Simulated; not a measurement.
All-electron atom: Rf XII in [Rn] 5f6 6f1 (not the ground configuration).

Calculated with a radial shooting solver on a logarithmic mesh with Libxc functionals: Dirac Kohn-Sham, AM05, spin-unpolarised, spherical densities, point nucleus; open shells fill j = l - 1/2 first.

Energy parts (hartree):
| part | energy |
|---|---|
| total | -38721.6076 |
| kinetic | 51969.7579 |
| electron-nucleus | -103488.8577 |
| Hartree | 13376.7939 |
| exchange-correlation | -579.3017 |

Orbitals (lengths in bohr, moments of r in powers of bohr; <r^-3> diverges for s and p1/2):
orbital  occ.  eigenvalue (hartree)  <r^-3>   <1/r>
1s1/2       2             -5802.715       -   158.2
2s1/2       2             -1145.100       -   41.21
2p1/2       2             -1107.654       -   40.95
2p3/2       4             -843.0291   55640   26.30
3s1/2       2             -306.0617       -   14.66
3p1/2       2             -289.2625       -   14.51
3p3/2       4             -226.3478   14590   10.60
3d3/2       4             -201.4993    2628   10.51
3d5/2       6             -189.8455    1862   9.845
4s1/2       2             -89.36783       -   6.271
4p1/2       2             -81.59065       -   6.140
4p3/2       4             -64.17017    4122   4.803
4d3/2       4             -52.38601   716.9   4.636
4d5/2       6             -49.37898   491.5   4.400
4f5/2       6             -33.86372   130.2   4.175
4f7/2       8             -33.00691   119.6   4.087
5s1/2       2             -27.30065       -   2.886
5p1/2       2             -24.00636       -   2.769
5p3/2       4             -19.19957    1140   2.263
5d3/2       4             -14.44501   177.5   2.069
5d5/2       6             -13.71374   120.2   1.978
5f5/2       6              -8.14890   23.58   1.640
5f7/2       0              -7.99779   21.50   1.609
6s1/2       2              -9.70790       -   1.355
6p1/2       2              -8.49405       -   1.267
6p3/2       4              -7.27441   291.7   1.074
6d3/2       0              -5.63435   40.93  0.9338
6d5/2       0              -5.46524   28.10  0.9029
6f5/2       1              -3.73821   5.145  0.7112
6f7/2       0              -3.70501   4.769  0.7036
7s1/2       0              -4.74793       -  0.7234

The highest occupied level is 6f5/2 at -101.72 eV. The configuration is held as typed, so some empty levels lie below it. The density falls to 0.001 e/bohr^3 at r = 2.97 bohr.

Time and hardware: the calculation behind this took 0.22 s of wall time on one thread of Arm Neoverse V2. The host was shared with other jobs.
